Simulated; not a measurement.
Reaction (silylene formation by 1,1-elimination): `BC([SiH3])[SiH2]Cl` → `BC([SiH3])Cl` + `[SiH2]`

Isolated molecules relaxed with PBE0-D4/def2-TZVP; ΔE leaves out vibrations. CBS: MP2 limit from def2 TZ/QZ plus the TZ coupled-cluster correction, frozen cores. This one scheme is used for every species. DFT in def2-TZVPP. B3LYP here is the variant with VWN-RPA as its local correlation; programs differ in this. Each species was taken in one conformer, which may not be the lowest.

`BC([SiH3])[SiH2]Cl`:

Z-matrix (Å, degrees):
```
C
Si 1 1.898
Si 1 1.858 2 106.0
B 1 1.536 2 101.4 3 119.8
H 1 1.093 2 108.0 3 -119.2
H 2 1.487 1 109.9 3 -25.1
H 2 1.488 1 111.0 3 -144.9
H 2 1.484 1 108.9 3 95.3
Cl 3 2.061 1 110.0 2 -175.6
H 3 1.484 1 111.5 2 -57.4
H 3 1.480 1 110.1 2 65.5
H 4 1.200 1 119.5 2 -67.7
H 4 1.196 1 121.6 2 109.1
```

`BC([SiH3])Cl`:

```xyz
10

B     1.192   -0.604   -0.756
C    -0.190    0.050   -0.771
Si   -0.593    0.459    1.056
Cl   -1.554   -0.942   -1.371
H     1.331   -1.785   -0.844
H     2.137    0.107   -0.564
H    -0.221    1.018   -1.278
H    -1.956    1.038    1.088
H     0.394    1.441    1.575
H    -0.542   -0.782    1.865
```

`[SiH2]`:

```xyz
3

Si    0.067   -0.708    0.024
H    -0.586    0.334    0.927
H     0.519    0.374   -0.951
```

```tsv
level	ΔE (kcal/mol)	difference from CCSD(T)/CBS
PBE-D4	100.9	-1.6
r2SCAN-D4	107.2	4.7
PBE0-D4	104.8	2.3
B3LYP-D4	99.3	-3.2
ωB97X-V	103.7	1.2
B2PLYP	99.8	-2.7
r2SCAN	106.5	4.0
PBE0	102.5	0.0
MP2/def2-TZVPP	107.3	4.8
SCS-MP2/def2-TZVPP	102.7	0.2
CCSD/def2-TZVPP	99.4	-3.1
HF/def2-QZVPP	97.2	-5.3
SCS-MP2/def2-QZVPP	104.1	1.6
HF/CBS(def2)	97.2	-5.3
MP2/CBS(def2)	109.4	6.9
CCSD/CBS(def2)	101.6	-0.9
CCSD(T)/CBS	102.5	0
```

Largest T1 diagnostic among the species: 0.014.

In def2-TZVPP, CCSD(T) changes the Hartree–Fock value by +3.5 kcal/mol (the triples alone add +1.0 kcal/mol) and MP2 changes it by +10.4 kcal/mol. The D4 term adds +4.1 kcal/mol with B3LYP and +2.3 kcal/mol with PBE0; it sums over pairs of atoms, weighted by their polarisabilities, and B3LYP, whose exchange is more repulsive, gets the larger term. From PBE to PBE0 (25 % exact exchange), in def2-TZVPP and without D4, ΔE moves by +4.1 kcal/mol.

CCSD(T)/CBS has its own doubt, a few kJ/mol and more with outer-core shells, so smaller differences from it don't rank the levels.

Wall times of runs on species here (3 to 13 atoms): CCSD(T)/def2-QZVPP single point, 2.1 s on 2 threads; PBE0-D4/def2-TZVPP single point (3 runs), 0.25 to 7.5 s each on 2 to 4 threads; B3LYP-D4/def2-TZVPP single point (3 runs), 0.3 to 13 s each on 2 to 4 threads; wB97X-V/def2-TZVPP single point (3 runs), 0.7 to 19 s each on 2 to 4 threads; PBE0-D4/def2-TZVP relaxation (3 runs), 1.3 s to 2.7 min each on 2 to 4 threads; CCSD(T)/def2-TZVPP single point (3 runs), 0.35 s to 5.3 min each on 2 to 4 threads. They ran on Arm Neoverse V1 or Intel Xeon Platinum 8259CL (where recorded). Some hosts were shared, and the program was a development build.
